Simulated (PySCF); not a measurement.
**Excitation energy of Rn²⁺ by level of theory**

Rn²⁺ [Xe] 4f14 5d10 6s2 6p4 (3P) → Rn²⁺ [Xe] 4f14 5d10 6s1 6p5, s spin flipped, as a difference of total energies. Computed with PySCF 2.14 in x2c-QZVPPall (16s10p9d6f1g, 142 functions), with the spin-free X2C one-electron Hamiltonian (Gaussian nucleus). Correlated levels: valence: [Xe] 4f14 5d10 frozen; valence and next inner shell: [Kr] 4d10 4f14 frozen. The calculations carry no spin-orbit coupling.

| method | excitation energy (cm⁻¹) |
| --- | --- |
| UHF | 154360 |
| LDA | 130220 |
| PBE | 130580 |
| PBE0 | 136600 |
| r2SCAN | 135790 |
| MP2 (valence) | 140680 |
| SCS-MP2 (valence) | 138490 |
| MP2 (valence and next inner shell) | 133310 |
| SCS-MP2 (valence and next inner shell) | 132070 |

Spin-orbit coupling is strong in these open shells (close to jj coupling). The scalar numbers leave it out and a first-order estimate fails, so it can dominate the gap to the real levels.

The upper determinant mixes two multiplicities, so it lies between the two terms.
